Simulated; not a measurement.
Question: These are the eigenvalues of the occupied orbitals of an atom or ion with whole-number occupations (hartree). All-electron calculation, Dirac Kohn-Sham, PBE, spin-unpolarised, spherical densities, point nucleus. Program: a radial shooting solver on a logarithmic mesh with Libxc functionals.

orbital  eigenvalue
1s1/2     -6414.731
2s1/2     -1282.123
2p1/2     -1240.623
2p3/2     -914.7644
3s1/2     -341.0672
3p1/2     -322.6243
3p3/2     -244.4537
3d3/2     -218.0058
3d5/2     -204.1109
4s1/2     -96.64695
4p1/2     -88.05216
4p3/2     -66.11445
4d3/2     -53.39948
4d5/2     -49.74054
4f5/2     -33.01522
4f7/2     -31.95600
5s1/2     -25.50809
5p1/2     -21.82272
5p3/2     -15.74462
5d3/2     -10.56435
5d5/2      -9.69163
6s1/2      -5.91178
6p1/2      -4.67754
5f5/2      -3.71647
5f7/2      -3.55055
6p3/2      -3.51364
6d3/2      -2.12345

Which element is it, and in what charge state? The configuration may be excited. Open shells, if any, fill j = l - 1/2 first.

Answer: Z = 108, hassium, charge +5: Hs5+ in [Rn] 5f14 6d3. The list shows which subshells hold electrons but not how many an open one holds; the 1s level, -6414.7 hartree, gives Z - s = 113.3 by -(Z - s)^2/2, which with screening and relativity narrows Z to a few neighbours, and the depths of the outer levels then fix element, charge and occupations together.

Timing: the calculation behind this needed 0.18 s (wall time) on one thread (processor not recorded).
